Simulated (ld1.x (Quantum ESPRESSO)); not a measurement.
## Building the ultrasoft potential for europium (Eu) (LDA (PZ), scalar-relativistic).

ld1.x (Quantum ESPRESSO) 7.5 input, shortened:

```
&input
   title='Eu', zed=63., rel=1, dft='PZ', iswitch=3,
   config='[Xe] 4f7 5d0 6s1.5 6p0'
 /
 &inputp
   pseudotype=3, tm=.true., lloc=-1, rcloc=1.35,
   nlcc=.true.,
   which_augfun='PSQ', rmatch_augfun=1.45
 /
8
5S  1  0   2.00   0.00  1.75  1.85  0.0
6S  2  0   1.50   0.00  1.75  1.85  0.0
5P  2  1   6.00   0.00  2.30  2.90  0.0
6P  3  1   0.00   0.00  2.30  2.90  0.0
5D  3  2   0.00   0.00  2.10  2.45  0.0
5D  3  2   0.00   1.00  2.10  2.45  0.0
4F  4  3   7.00   0.00  1.35  1.55  0.0
4F  4  3   0.00   0.95  1.35  1.55  0.0
 &test
   configts(1)='4f7 5s2 5p6 5d0 6s1.5 6p0'
 /
```

All-electron outer shells of the reference configuration (LDA (PZ), scalar-relativistic, ld1.x):

```json
{"shell": "4p", "level (eV)": "-260.74", "outermost node (bohr)": "0.30", "outermost maximum (bohr)": "0.55"}
{"shell": "4d", "level (eV)": "-137.68", "outermost node (bohr)": "0.27", "outermost maximum (bohr)": "0.57"}
{"shell": "5s", "level (eV)": "-47.80", "outermost node (bohr)": "0.67", "outermost maximum (bohr)": "1.23"}
{"shell": "5p", "level (eV)": "-26.88", "outermost node (bohr)": "0.72", "outermost maximum (bohr)": "1.41"}
{"shell": "6s", "level (eV)": "-6.20", "outermost node (bohr)": "1.66", "outermost maximum (bohr)": "3.43"}
{"shell": "4f", "level (eV)": "-5.90", "outermost node (bohr)": "–", "outermost maximum (bohr)": "0.59"}
{"shell": "5d", "level (eV)": "-4.42", "outermost node (bohr)": "0.82", "outermost maximum (bohr)": "2.13"}
{"shell": "6p", "level (eV)": "-3.28", "outermost node (bohr)": "2.00", "outermost maximum (bohr)": "4.51"}
```

**Question.** Does the potential have ghost states?

**Answer.** Ghost state, extra bound levels that the all-electron valence spectrum of the same l lacks: s at -20.9 eV (p not tested). A true bound ghost makes a file unfit for plane-wave use. The logarithmic derivative shows an extra or strongly shifted pseudo pole above the reference energy (p near 1.17 Ry).

**Question.** Is the overlap operator S = 1 + Σ q|β⟩⟨β| positive definite (Bessel basis up to 400 Ry)?

**Answer.** No: its lowest eigenvalue is -0.590, in the p channel, so the generalised eigenproblem breaks down once the basis is large enough.

Its largest configuration-test error is -17 meV (4f7 5s2 5p6 5d0 6s0 6p0). Test run stopped at test 4 of 9 (negative rho).

Its overlap operator is not positive definite in a basis up to 400 Ry (lowest eigenvalue p -0.59), so the file is unfit for use: the generalised eigenproblem breaks down once the basis is large enough, and its test numbers describe a broken file.

The run behind this took 3.5 s (wall time) on one thread (processor not recorded).
